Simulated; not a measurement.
Reaction (ligand exchange at the Si–S bond): `CO[SiH](F)SC` + CH₃OH → `CO[SiH](F)OC` + CH₃SH

Computed with an electronic-structure code on PBE0-D4/def2-TZVP structures; ΔE is electronic, products minus reactants. CCSD(T)/CBS is the MP2 limit (def2-TZVPP, def2-QZVPP) plus CCSD(T) − MP2 in def2-TZVPP, frozen cores. This one scheme is used for every species. One conformer a species, not always the lowest.

```
       species  SCS-MP2/def2-TZVPP energy (Eh)
`CO[SiH](F)SC`                      -941.97372
         CH₃OH                      -115.52242
`CO[SiH](F)OC`                      -619.39822
         CH₃SH                      -438.12094
```

Question: Work out ΔE.

Answer: ΔE = (-619.39822) + (-438.12094) − (-941.97372) − (-115.52242) = -0.02302 Eh = -60.4 kJ/mol. CCSD(T)/CBS gives -54.3 kJ/mol.

Largest T1 diagnostic among the species: 0.011.

In def2-TZVPP, CCSD(T) changes the Hartree–Fock value by +17.9 kJ/mol (the triples alone add +3.9 kJ/mol) and MP2 changes it by +21.5 kJ/mol. From PBE to PBE0 (25 % exact exchange), in def2-TZVPP and without D4, ΔE moves by −4.8 kJ/mol.

Wall-clock times of runs on species here: CCSD(T)/def2-QZVPP single point (2 runs), 14 to 87 s each. They ran on 2 to 4 threads of Intel Xeon 6975P-C (where recorded). Some shared hosts; development build.
